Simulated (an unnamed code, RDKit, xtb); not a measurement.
System: C$_{4}$H$_{14}$GeO, charge 0, multiplicity 1. SMILES: O.[Ge]([CH3])([CH3])([CH3])[CH3]

Atoms: Ge1, C2, C3, C4, C5, H6, H7, H8, H9, H10, H11, H12, H13, H14, H15, H16, H17, O18, H19, H20. Bonds: Ge1-C2, Ge1-C3, Ge1-C4, Ge1-C5, C2-H6, C2-H7, C2-H8, C3-H9, C3-H10, C3-H11, C4-H12, C4-H13, C4-H14, C5-H15, C5-H16, C5-H17, O18-H19, O18-H20.

Optimised bond lengths (Å) and angles (degrees) at several levels: GFN-FF with xtb; UFF with RDKit; GFN1-xTB with xtb; GFN2-xTB with xtb; B3LYP-D3(BJ)/def2-TZVP with the unnamed code.

| coordinate | GFN-FF | UFF | GFN1-xTB | GFN2-xTB | B3LYP-D3(BJ)/def2-TZVP |
|---|---|---|---|---|---|
| Ge1-C2 | 1.946 | 1.943 | 1.974 | 1.988 | 1.966 |
| Ge1-C3 | 1.946 | 1.943 | 1.974 | 2.003 | 1.973 |
| Ge1-C4 | 1.945 | 1.943 | 1.978 | 1.991 | 1.972 |
| C2-H6 | 1.087 | 1.109 | 1.092 | 1.086 | 1.091 |
| C2-H8 | 1.086 | 1.109 | 1.090 | 1.083 | 1.090 |
| O18-H19 | 0.971 | 0.990 | 0.956 | 0.959 | 0.963 |
| C2-Ge1-C3 | 109.6 | 109.5 | 111.2 | 112.0 | 109.4 |
| C2-Ge1-C4 | 109.4 | 109.5 | 107.7 | 107.3 | 110.3 |
| C2-Ge1-C5 | 109.5 | 109.5 | 111.0 | 111.7 | 109.5 |
| C3-Ge1-C4 | 109.3 | 109.5 | 107.6 | 105.9 | 108.8 |
| C3-Ge1-C5 | 109.6 | 109.5 | 111.5 | 112.1 | 109.8 |
